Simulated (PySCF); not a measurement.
Molecule: SMILES N#Cc1cc(F)[se]n1, C4HFN2Se.

Cartesian coordinates in Å; atom numbers follow the order of the lines, from 1:
```xyz
9

N     3.136   -0.502    0.004
C     2.051   -0.138   -0.026
C     0.695    0.268   -0.056
C    -0.369   -0.662    0.101
C    -1.563   -0.016    0.032
F    -2.761   -0.574    0.139
Se   -1.341    1.814   -0.238
N     0.401    1.535   -0.234
H    -0.236   -1.718    0.252
```

Frames of a GFN2-xTB Langevin trajectory at 200 K; GIAO PBE0/pcSseg-1 shieldings in PySCF 2.14.0 with density-fitted response routines, gas phase, non-relativistic; equivalent atoms averaged within each frame.

Chemical shifts δ = σref − σ; ¹⁵N (σref 267.73) against NH3; ¹³C (σref 186.93), ¹H (σref 31.72) against TMS; ¹⁹F (σref 170.95) against CFCl3; ⁷⁷Se (σref 1758.31) against Me2Se, all at this level. The references are static minima.

Problem. How do the shifts (ppm) fluctuate along the trajectory?

Solution. 
```csv
time (fs),N8,N1,C5,C3,C2,C4,F6,Se7,H9
250,368.9,317.2,215.2,145.8,120.1,117.4,-75.2,907,7.07
425,385.7,320.1,220.1,144.4,121.9,111.2,-69.6,1063,6.91
625,404.0,336.0,205.3,146.4,123.5,114.2,-108.5,1030,6.99
800,388.7,316.9,212.1,150.3,117.3,120.9,-99.1,1013,7.20
1000,375.7,322.1,212.2,145.3,119.7,118.7,-97.1,919,7.08
mean of frames,384.6,322.5,213.0,146.4,120.5,116.5,-89.9,987,7.05
standard deviation,13.4,7.9,5.4,2.3,2.3,3.8,16.7,70,0.11
```

5 frames give an uncertainty of the mean of about the standard deviation over 2.2 at best, since frames this close in time may not be independent; classical motion lacks zero-point vibration, and the reference would need the same averaging.

Cost: 5 timed runs behind this (PBE0/pcSseg-1 NMR shielding; inputs of 9 atoms) took 41 to 54 s of wall time each (median 41 s), on one thread of AMD EPYC. The hosts were shared with other jobs.
